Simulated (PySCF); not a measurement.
PySCF input for C₂H₉NOSi₂, SMILES O[SiH2]/C=N\[SiH2]C, HF/def2-TZVP. Coordinates come from a B3LYP-D3(BJ)/def2-SVP optimisation. The structure was generated by enumeration; whether it is a known compound was not checked. The values are those of a single conformer.

```python
import numpy as np
from pyscf import gto, scf, dft, lo
from pyscf.data import radii
from pyscf.prop.polarizability import rks as pol

mol = gto.M(
    atom='''
    C     2.21237624    0.94803534    0.78385860
    Si    1.52126211    0.05635481   -0.71400922
    N     0.60130850   -1.33783803   -0.16707425
    C    -0.61780037   -1.48013130    0.16453711
    Si   -1.97872406   -0.13349274    0.18632840
    O    -1.29085962    1.38531038    0.29473676
    H     2.74616033    0.24277607    1.43970245
    H     2.91325479    1.74394179    0.48537662
    H     1.38449529    1.39975785    1.35196865
    H     2.60228655   -0.45729766   -1.59630273
    H     0.71034219    1.01386367   -1.55233691
    H    -0.93849730   -2.49446125    0.50375553
    H    -2.81755531   -0.31880370    1.39895999
    H    -2.82387227   -0.28594742   -1.03749285
    H    -0.82188477    1.71106050   -0.48484758
    ''',
    basis='def2-TZVP',
    charge=0,
    spin=0,
    max_memory=1600,
    verbose=4,
)
mf = scf.RHF(mol).density_fit(auxbasis='def2-universal-jkfit')
mf.conv_tol = 1e-10
mf.max_cycle = 100
mf.kernel()
mf.analyze()

# [left out here: the lines that compute and print the populations, bond orders, multipoles, ESP charges and polarizability]
```

Program output:

```
[...]
MO #237 energy= 6.82500646078459   occ= 0
MO #238 energy= 6.90843782541255   occ= 0
MO #239 energy= 6.99117982953999   occ= 0
MO #240 energy= 6.99497968333786   occ= 0
MO #241 energy= 7.03045756992369   occ= 0
MO #242 energy= 7.09301529814494   occ= 0
MO #243 energy= 7.14049331052461   occ= 0
MO #244 energy= 7.27438617870153   occ= 0
MO #245 energy= 7.44138968726949   occ= 0
MO #246 energy= 7.52668149010907   occ= 0
MO #247 energy= 11.9560055092804   occ= 0
MO #248 energy= 12.0924450878921   occ= 0
MO #249 energy= 23.269794807325    occ= 0
MO #250 energy= 23.5532262926422   occ= 0
MO #251 energy= 33.5192225136074   occ= 0
MO #252 energy= 45.1045975150162   occ= 0
 ** Mulliken pop on meta-lowdin orthogonal AOs  **
 ** Mulliken pop  **
pop of  0 C 1s            1.99999
pop of  0 C 2s            1.07873
pop of  0 C 3s            0.00149
pop of  0 C 4s            0.00389
pop of  0 C 5s            0.00023
pop of  0 C 2px           1.13200
pop of  0 C 2py           1.14053
pop of  0 C 2pz           1.19459
pop of  0 C 3px           0.00192
pop of  0 C 3py           0.00124
pop of  0 C 3pz           0.00183
pop of  0 C 4px           0.00076
pop of  0 C 4py           0.00082
pop of  0 C 4pz           0.00119
pop of  0 C 3dxy          0.00199
pop of  0 C 3dyz          0.00238
pop of  0 C 3dz^2         0.00107
pop of  0 C 3dxz          0.00187
pop of  0 C 3dx2-y2       0.00098
pop of  0 C 4dxy          0.00037
pop of  0 C 4dyz          0.00033
pop of  0 C 4dz^2         0.00036
pop of  0 C 4dxz          0.00043
pop of  0 C 4dx2-y2       0.00014
pop of  0 C 4f-3          0.00016
pop of  0 C 4f-2          0.00152
pop of  0 C 4f-1          0.00035
pop of  0 C 4f+0          0.00011
pop of  0 C 4f+1          0.00015
pop of  0 C 4f+2          0.00008
pop of  0 C 4f+3          0.00024
pop of  1 Si 1s           2.00000
pop of  1 Si 2s           1.99990
pop of  1 Si 3s           0.95532
pop of  1 Si 4s           0.00368
pop of  1 Si 5s           0.00007
pop of  1 Si 2px          1.99999
pop of  1 Si 2py          1.99999
pop of  1 Si 2pz          1.99999
pop of  1 Si 3px          0.70560
pop of  1 Si 3py          0.61031
pop of  1 Si 3pz          0.71181
pop of  1 Si 4px          0.00639
pop of  1 Si 4py          0.01169
pop of  1 Si 4pz          0.00899
pop of  1 Si 5px          0.00078
pop of  1 Si 5py          0.00112
pop of  1 Si 5pz          0.00072
pop of  1 Si 6px          0.00001
pop of  1 Si 6py          0.00001
pop of  1 Si 6pz          0.00000
pop of  1 Si 3dxy         0.01324
pop of  1 Si 3dyz         0.01108
pop of  1 Si 3dz^2        0.00449
pop of  1 Si 3dxz         0.01334
pop of  1 Si 3dx2-y2      0.00965
pop of  1 Si 4dxy         0.00258
pop of  1 Si 4dyz         0.00231
pop of  1 Si 4dz^2        0.00098
pop of  1 Si 4dxz         0.00284
pop of  1 Si 4dx2-y2      0.00121
pop of  1 Si 4f-3         0.00047
pop of  1 Si 4f-2         0.00145
pop of  1 Si 4f-1         0.00028
pop of  1 Si 4f+0         0.00023
pop of  1 Si 4f+1         0.00035
pop of  1 Si 4f+2         0.00043
pop of  1 Si 4f+3         0.00038
pop of  2 N 1s            1.99999
pop of  2 N 2s            1.40073
pop of  2 N 3s            0.00668
pop of  2 N 4s            0.00205
pop of  2 N 5s            0.00015
pop of  2 N 2px           1.34975
pop of  2 N 2py           1.59484
pop of  2 N 2pz           1.13592
pop of  2 N 3px           0.00611
pop of  2 N 3py           0.01379
pop of  2 N 3pz           0.00619
pop of  2 N 4px           0.00063
pop of  2 N 4py           0.00163
pop of  2 N 4pz           0.00053
pop of  2 N 3dxy          0.00159
pop of  2 N 3dyz          0.00172
pop of  2 N 3dz^2         0.00208
pop of  2 N 3dxz          0.00263
pop of  2 N 3dx2-y2       0.00480
pop of  2 N 4dxy          0.00029
pop of  2 N 4dyz          0.00028
pop of  2 N 4dz^2         0.00025
pop of  2 N 4dxz          0.00007
pop of  2 N 4dx2-y2       0.00039
pop of  2 N 4f-3          0.00027
pop of  2 N 4f-2          0.00024
pop of  2 N 4f-1          0.00006
pop of  2 N 4f+0          0.00017
pop of  2 N 4f+1          0.00018
pop of  2 N 4f+2          0.00024
pop of  2 N 4f+3          0.00071
pop of  3 C 1s            1.99999
pop of  3 C 2s            1.07751
pop of  3 C 3s            0.00446
pop of  3 C 4s            0.00255
pop of  3 C 5s            0.00033
pop of  3 C 2px           1.03953
pop of  3 C 2py           1.13365
pop of  3 C 2pz           0.83902
pop of  3 C 3px           0.00671
pop of  3 C 3py           0.00294
pop of  3 C 3pz           0.00418
pop of  3 C 4px           0.00402
pop of  3 C 4py           0.00169
pop of  3 C 4pz           0.00043
pop of  3 C 3dxy          0.00784
pop of  3 C 3dyz          0.00126
pop of  3 C 3dz^2         0.00299
pop of  3 C 3dxz          0.00319
pop of  3 C 3dx2-y2       0.00240
pop of  3 C 4dxy          0.00036
pop of  3 C 4dyz          0.00023
pop of  3 C 4dz^2         0.00017
pop of  3 C 4dxz          0.00012
pop of  3 C 4dx2-y2       0.00079
pop of  3 C 4f-3          0.00078
pop of  3 C 4f-2          0.00015
pop of  3 C 4f-1          0.00023
pop of  3 C 4f+0          0.00031
pop of  3 C 4f+1          0.00045
pop of  3 C 4f+2          0.00029
pop of  3 C 4f+3          0.00071
pop of  4 Si 1s           2.00000
pop of  4 Si 2s           1.99989
pop of  4 Si 3s           0.94851
pop of  4 Si 4s           0.00402
pop of  4 Si 5s           0.00009
pop of  4 Si 2px          1.99999
pop of  4 Si 2py          1.99999
pop of  4 Si 2pz          2.00000
pop of  4 Si 3px          0.68205
pop of  4 Si 3py          0.46092
pop of  4 Si 3pz          0.79875
pop of  4 Si 4px          0.00917
pop of  4 Si 4py          0.01039
pop of  4 Si 4pz          0.01026
pop of  4 Si 5px          0.00097
pop of  4 Si 5py          0.00177
pop of  4 Si 5pz          0.00027
pop of  4 Si 6px          0.00001
pop of  4 Si 6py          0.00003
pop of  4 Si 6pz          0.00000
pop of  4 Si 3dxy         0.01555
pop of  4 Si 3dyz         0.00610
pop of  4 Si 3dz^2        0.01024
pop of  4 Si 3dxz         0.01412
pop of  4 Si 3dx2-y2      0.00792
pop of  4 Si 4dxy         0.00268
pop of  4 Si 4dyz         0.00066
pop of  4 Si 4dz^2        0.00209
pop of  4 Si 4dxz         0.00309
pop of  4 Si 4dx2-y2      0.00238
pop of  4 Si 4f-3         0.00098
pop of  4 Si 4f-2         0.00042
pop of  4 Si 4f-1         0.00024
pop of  4 Si 4f+0         0.00028
pop of  4 Si 4f+1         0.00121
pop of  4 Si 4f+2         0.00023
pop of  4 Si 4f+3         0.00106
pop of  5 O 1s            1.99999
pop of  5 O 2s            1.63646
pop of  5 O 3s            0.00212
pop of  5 O 4s            0.00136
pop of  5 O 5s            0.00008
pop of  5 O 2px           1.77774
pop of  5 O 2py           1.68965
pop of  5 O 2pz           1.66668
pop of  5 O 3px           0.00543
pop of  5 O 3py           0.00459
pop of  5 O 3pz           0.00414
pop of  5 O 4px           0.00165
pop of  5 O 4py           0.00279
pop of  5 O 4pz           0.00153
pop of  5 O 3dxy          0.00219
pop of  5 O 3dyz          0.00211
pop of  5 O 3dz^2         0.00359
pop of  5 O 3dxz          0.00274
pop of  5 O 3dx2-y2       0.00226
pop of  5 O 4dxy          0.00033
pop of  5 O 4dyz          0.00026
pop of  5 O 4dz^2         0.00023
pop of  5 O 4dxz          0.00012
pop of  5 O 4dx2-y2       0.00032
pop of  5 O 4f-3          0.00018
pop of  5 O 4f-2          0.00022
pop of  5 O 4f-1          0.00015
pop of  5 O 4f+0          0.00001
pop of  5 O 4f+1          0.00025
pop of  5 O 4f+2          0.00006
pop of  5 O 4f+3          0.00022
pop of  6 H 1s            0.87950
pop of  6 H 2s            0.00417
pop of  6 H 3s            0.00173
pop of  6 H 2px           0.00028
pop of  6 H 2py           0.00041
pop of  6 H 2pz           0.00052
pop of  7 H 1s            0.88499
pop of  7 H 2s            0.00381
pop of  7 H 3s            0.00162
pop of  7 H 2px           0.00050
pop of  7 H 2py           0.00064
pop of  7 H 2pz           0.00009
pop of  8 H 1s            0.87504
pop of  8 H 2s            0.00424
pop of  8 H 3s            0.00184
pop of  8 H 2px           0.00062
pop of  8 H 2py           0.00023
pop of  8 H 2pz           0.00041
pop of  9 H 1s            1.14169
pop of  9 H 2s            0.00330
pop of  9 H 3s            0.00115
pop of  9 H 2px           0.00289
pop of  9 H 2py           0.00095
pop of  9 H 2pz           0.00192
pop of  10 H 1s           1.19057
pop of  10 H 2s           0.00240
pop of  10 H 3s           0.00224
pop of  10 H 2px          0.00130
pop of  10 H 2py          0.00194
pop of  10 H 2pz          0.00202
pop of  11 H 1s           0.90344
pop of  11 H 2s           0.00550
pop of  11 H 3s           0.00232
pop of  11 H 2px          0.00018
pop of  11 H 2py          0.00159
pop of  11 H 2pz          0.00015
pop of  12 H 1s           1.13134
pop of  12 H 2s           0.00365
pop of  12 H 3s           0.00090
pop of  12 H 2px          0.00186
pop of  12 H 2py          0.00018
pop of  12 H 2pz          0.00398
pop of  13 H 1s           1.14494
pop of  13 H 2s           0.00324
pop of  13 H 3s           0.00140
pop of  13 H 2px          0.00190
pop of  13 H 2py          0.00016
pop of  13 H 2pz          0.00401
pop of  14 H 1s           0.62691
pop of  14 H 2s           0.00659
pop of  14 H 3s           0.00524
pop of  14 H 2px          0.00142
pop of  14 H 2py          0.00142
pop of  14 H 2pz          0.00120
 [note: PySCF takes these on meta-Lowdin orbitals]
 ** Mulliken atomic charges  **
charge of    0C =     -0.57174
charge of    1Si =      0.91833
charge of    2N =     -0.53496
charge of    3C =     -0.13930
charge of    4Si =      1.00367
charge of    5O =     -0.80946
charge of    6H =      0.11339
charge of    7H =      0.10834
charge of    8H =      0.11762
charge of    9H =     -0.15190
charge of   10H =     -0.20047
charge of   11H =      0.08683
charge of   12H =     -0.14192
charge of   13H =     -0.15565
charge of   14H =      0.35723
Dipole moment(X, Y, Z, Debye): -0.67583,  0.38672, -0.39862
Mulliken charges [-0.5015  0.5313 -0.4483 -0.099   0.6111 -0.657   0.1286  0.1188  0.1423
 -0.0684 -0.1206  0.1077 -0.0473 -0.0536  0.3559] spin [0. 0. 0. 0. 0. 0. 0. 0. 0. 0. 0. 0. 0. 0. 0.]
lowdin charges [-0.4451  0.2723 -0.046  -0.3232  0.2806 -0.177   0.1234  0.1199  0.1246
 -0.0515 -0.0685  0.117  -0.0463 -0.0542  0.1739] spin [0. 0. 0. 0. 0. 0. 0. 0. 0. 0. 0. 0. 0. 0. 0.]
meta_lowdin charges [-0.5717  0.9183 -0.535  -0.1393  1.0037 -0.8095  0.1134  0.1083  0.1176
 -0.1519 -0.2005  0.0868 -0.1419 -0.1557  0.3572] spin [0. 0. 0. 0. 0. 0. 0. 0. 0. 0. 0. 0. 0. 0. 0.]
IAO charges [-0.7075  1.0978 -0.6026 -0.1994  1.1565 -0.8536  0.1414  0.1357  0.1451
 -0.1858 -0.238   0.1125 -0.1795 -0.1965  0.3739] spin [0. 0. 0. 0. 0. 0. 0. 0. 0. 0. 0. 0. 0. 0. 0.]
bond order C1-Si2: Mayer 0.968, Wiberg (Lowdin) 1.206
bond order Si2-N3: Mayer 1.005, Wiberg (Lowdin) 1.280
bond order Si2-C4: Mayer 0.045, Wiberg (Lowdin) 0.281
bond order N3-C4: Mayer 1.898, Wiberg (Lowdin) 2.378
bond order N3-Si5: Mayer 0.026, Wiberg (Lowdin) 0.185
bond order C4-Si5: Mayer 0.921, Wiberg (Lowdin) 1.065
bond order Si5-O6: Mayer 1.042, Wiberg (Lowdin) 1.596
bond order C1-H7: Mayer 0.957, Wiberg (Lowdin) 0.908
bond order C1-H8: Mayer 0.959, Wiberg (Lowdin) 0.910
bond order C1-H9: Mayer 0.956, Wiberg (Lowdin) 0.905
bond order Si2-H10: Mayer 0.992, Wiberg (Lowdin) 0.932
bond order Si2-H11: Mayer 0.949, Wiberg (Lowdin) 0.906
bond order C4-H12: Mayer 0.939, Wiberg (Lowdin) 0.876
bond order Si5-H13: Mayer 0.975, Wiberg (Lowdin) 0.936
bond order Si5-H14: Mayer 0.973, Wiberg (Lowdin) 0.936
bond order Si5-H15: Mayer 0.026, Wiberg (Lowdin) 0.103
bond order O6-H15: Mayer 0.851, Wiberg (Lowdin) 1.011
dipole / D [-0.6758  0.3867 -0.3986] traceless quadrupole (Buckingham) / D A [[ 1.8313  7.8928  2.1461]
 [ 7.8928 -1.4927 -4.9197]
 [ 2.1461 -4.9197 -0.3386]]
ESP charges [-0.6455  0.8241 -0.6379  0.2141  0.571  -0.6497  0.1805  0.1371  0.164
 -0.1657 -0.2024  0.0337 -0.0987 -0.1386  0.414 ]
Isotropic polarizability 80.0248436482
Polarizability anisotropy 24.7538607078
 [note: both in bohr^3. PySCF takes this anisotropy from the diagonal elements only, so it depends on the axes; the off-diagonal elements (5.80, -5.05, -1.43) make the true anisotropy larger]
```

The run converged.
